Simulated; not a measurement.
All-electron atom: Np83+ in [Ne]. All-electron calculation, scalar-relativistic Kohn-Sham, PBE, spin-polarised, spherical densities, finite nucleus; Fermi nuclear charge, rms radius 5.7436 fm. Program: a radial shooting solver on a logarithmic mesh with Libxc functionals.

Normalised radial functions P(r) = r R(r), r in bohr:

```
   r/bohr * 1s, o 2s (the largest magnitude, 7.55, reaches the edge; | marks zero, & curves that meet)
 0.001133                             |    o      *
 0.001373                             |    o        *
  0.00165                             |     o        *
 0.001983                             |     o          *
 0.002384                             |      o           *
 0.002888                             |       o            *
 0.003472                             |       o             *
 0.004173                             |        o              *
 0.005056                             |        o               *
 0.006078                             |        o                *
 0.007306                             |       o                  *
 0.008852                             |      o                   *
  0.01064                             |     o                   *
  0.01279                             |   o                    *
  0.01537                             |o                    *
  0.01863                           o |                  *
  0.02239                       o     |              *
  0.02691                    o        |           *
  0.03261                o            |       *
   0.0392              o              |    *
  0.04712             o               |  *
  0.05709              o              |*
  0.06862                o            |*
  0.08249                    o        *
  0.09915                       o     *
   0.1201                          o  *
   0.1444                            o*
   0.1736                            o*
```

1s: eigenvalue -127709 eV, 0 radial nodes, <r> = 0.0134 bohr, 90 % of the charge inside 0.0249 bohr. 2s: eigenvalue -30548 eV, 1 radial node at r = 0.0164 bohr, <r> = 0.0557 bohr, 90 % of the charge inside 0.0868 bohr.

Run time: the run behind this needed 0.07 s of wall time on one thread (processor not recorded).
